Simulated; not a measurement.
Rg, 111 electrons, occupied as [Rn] 5f14 6d9 7s1 7d1 (a chosen configuration; the ground configuration is not known). All-electron calculation, Dirac Kohn-Sham, LDA (Slater exchange, Perdew-Wang correlation), spin-unpolarised, spherical densities, finite nucleus; open shells fill j = l - 1/2 first; Fermi nuclear charge, rms radius 6.05 fm (estimated from 0.836 A^(1/3) + 0.57 fm). Program: a radial shooting solver on a logarithmic mesh with Libxc functionals.

Spin-orbit splittings of the eigenvalues, e(l+1/2) - e(l-1/2), with zeta = 2 splitting/(2l+1) and mean radii in bohr:

| shell | occ. | splitting (eV) | zeta (eV) | <r> j=l-1/2 | <r> j=l+1/2 |
|---|---|---|---|---|---|
| 2p | 6 | 10290 | 6858 | 0.03188 | 0.04509 |
| 3p | 6 | 2481 | 1654 | 0.1004 | 0.1239 |
| 3d | 10 | 429.4 | 171.7 | 0.1056 | 0.1121 |
| 4p | 6 | 703.9 | 469.3 | 0.2285 | 0.2717 |
| 4d | 10 | 114.9 | 45.95 | 0.2631 | 0.2747 |
| 4f | 14 | 33.67 | 9.619 | 0.2540 | 0.2594 |
| 5p | 6 | 200.7 | 133.8 | 0.4695 | 0.5553 |
| 5d | 10 | 28.56 | 11.42 | 0.5888 | 0.6148 |
| 5f | 14 | 5.839 | 1.668 | 0.7233 | 0.7412 |
| 6p | 6 | 40.31 | 26.87 | 1.021 | 1.261 |
| 6d | 9 | 2.964 | 1.185 | 1.696 | 1.835 |
| 6f | 0 | 0.00002144 | 6.125e-06 | 18.06 | 18.06 |
| 7p | 0 | 3.162 | 2.108 | 2.999 | 4.059 |
| 7d | 1 | 0.03062 | 0.01225 | 10.11 | 10.44 |

Timing: the calculation behind this took 0.32 s on one thread (processor not recorded).
